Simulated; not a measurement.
Born–Oppenheimer molecular dynamics of Ge2H8O (11 atoms, charge 0, multiplicity 1). It starts at the highest image of a converged band. Of that band: Neighbouring images differ by up to 1.5 eV, so the band resolves the path poorly. A vibrational analysis at the climbing image gives one clearly imaginary mode, 1146i cm⁻¹: a first-order saddle point.

Method: RKS PBE-D4/def2-SVP.

```
ensemble                      : NVE (velocity Verlet)
time step                     : 0.5 fs
steps asked                   : 200
starting velocities drawn for : 100 K
seed                          : 3051
```

First frame:

```xyz
11
Properties=species:S:1:pos:R:3
Ge 0.171 -0.041 0.063
O -0.016 0.423 2.064
H -0.940 0.373 2.394
Ge 2.400 -0.158 -0.916
H 2.582 -1.448 -1.766
H 2.649 1.091 -1.798
H 3.435 -0.179 0.238
H -0.969 0.519 -0.834
H -0.273 -1.506 0.445
H 0.586 1.814 0.541
H 0.245 1.426 1.509
```

Task: What does the run give?

Result: The run went to its last step.

```yaml
steps_done: 200
time_covered: 100 fs
mean_temperature_over_the_second_half: 1006 K
spread_of_the_potential_energy_over_the_second_half: 11.0 meV per atom
mean_potential_energy_of_the_second_half_above_the_start: -95.8 meV per atom
```

The conserved energy stayed within 0.064 meV per atom of its start (net change -0.062 meV per atom), so the integration is sound. The kinetic energy rose, since the run started high on the potential surface and went downhill. It ends in pieces (Ge2H6O + H2), so much of that is their flight and rotation, not heat. A run of 0.1 ps of so small a system gives no equilibrium averages. The orbitals stay closed-shell, which can raise the energy where a bond breaks towards radicals; this wasn't checked here.

Task: What happens to the structure?

Result: Between its relaxed ends the band would form Ge1–H10, O2–H11 and break Ge1–O2, H10–H11. These pairs go: Ge1–H10 1.96 → 9.81 Å, O2–H11 1.18 → 9.07 Å, Ge1–O2 2.06 → 1.80 Å, H10–H11 1.10 → 0.77 Å. In the last frame they stand as before the step (other bonds may differ from the relaxed reactants and products). It ends as Ge2H6O + H2. Pairs count as bonded within 1.25 times the sum of covalent radii (0.12 Å more for H–H). This is one draw of velocities; another would differ in detail.

Task: How do temperature and energy run in time?

Result: 
| time (fs) | T (K) | potential energy less start (eV) | conserved less start (meV/atom) |
| --- | --- | --- | --- |
| 0 | 100 | 0.000 | 0.00 |
| 8 | 177 | -0.090 | 0.00 |
| 16 | 809 | -0.824 | 0.00 |
| 24 | 1231 | -1.316 | -0.01 |
| 32 | 1026 | -1.077 | 0.02 |
| 40 | 963 | -1.004 | 0.02 |
| 48 | 1066 | -1.124 | 0.01 |
| 56 | 1027 | -1.078 | 0.01 |
| 64 | 897 | -0.927 | 0.01 |
| 72 | 1041 | -1.095 | -0.01 |
| 80 | 1150 | -1.222 | -0.03 |
| 88 | 852 | -0.874 | -0.01 |
| 96 | 1049 | -1.105 | -0.04 |

Run time: 3.8 min on 4 threads of Arm Neoverse V1 (shared host), peak memory 0.18 GiB.
